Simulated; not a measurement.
C₃H₃ClMgO₂, SMILES `[Cl][Mg-]1[O]C=CC=[O+]1`. The species carries charge 0 and has multiplicity 1.

Cartesian coordinates in Å:
```
Cl -1.464 3.352 -1.939
Mg -0.690 1.579 -0.914
O -1.380 -0.209 -0.668
C -0.787 -1.126 -0.033
C 0.452 -1.034 0.599
C 1.224 0.126 0.612
O 0.934 1.231 0.075
H -1.308 -2.091 0.021
H 0.834 -1.910 1.106
H 2.185 0.084 1.142
```

(1) What are the harmonic wavenumbers in cm⁻¹ at PBE0-D4/def2-TZVP (finite differences of forces, unscaled)? (Best estimate.)

(2) Is this a minimum?

(3) Give the ideal-gas thermochemistry at 298.15 K and 1 bar (rigid rotor, harmonic oscillator; point group C2v, symmetry number 2).

(4) And at 400, 500, 600, 800 and 1000 K?

Results:

(1) The program gave: 61, 91, 189, 217, 273, 384, 403, 451, 522, 600, 810, 932, 1024, 1029, 1064, 1155, 1382, 1424, 1527, 1554, 1693, 3059, 3059, 3231.

(2) Yes, all 24 modes are real.

(3) Zero-point energy 156.3 kJ/mol; H(298) − E = 178.5 kJ/mol; entropy 361.2 J/(mol·K), of which translation 169.6, rotation 114.8, vibration 76.7; G(298) − E = 70.8 kJ/mol. Modes under 100 cm⁻¹ are hindered rotations or soft bends, so the harmonic entropy is rough.

(4) 
```json
{"T (K)": "400", "H − E (kJ/mol)": "190.8", "S (J/mol/K)": "396.6", "G − E (kJ/mol)": "32.1"}
{"T (K)": "500", "H − E (kJ/mol)": "204.7", "S (J/mol/K)": "427.5", "G − E (kJ/mol)": "-9.1"}
{"T (K)": "600", "H − E (kJ/mol)": "220.0", "S (J/mol/K)": "455.4", "G − E (kJ/mol)": "-53.3"}
{"T (K)": "800", "H − E (kJ/mol)": "253.8", "S (J/mol/K)": "503.9", "G − E (kJ/mol)": "-149.3"}
{"T (K)": "1000", "H − E (kJ/mol)": "290.7", "S (J/mol/K)": "545.1", "G − E (kJ/mol)": "-254.3"}
```

Wall times of runs on this molecule (10 atoms): PBE0-D4/def2-TZVP relaxation, 45 s; PBE0-D4/def2-TZVP vibrational analysis, 4.7 min. They ran on 4 threads of Arm Neoverse V1. The hosts were shared with other jobs. The program was a development build.
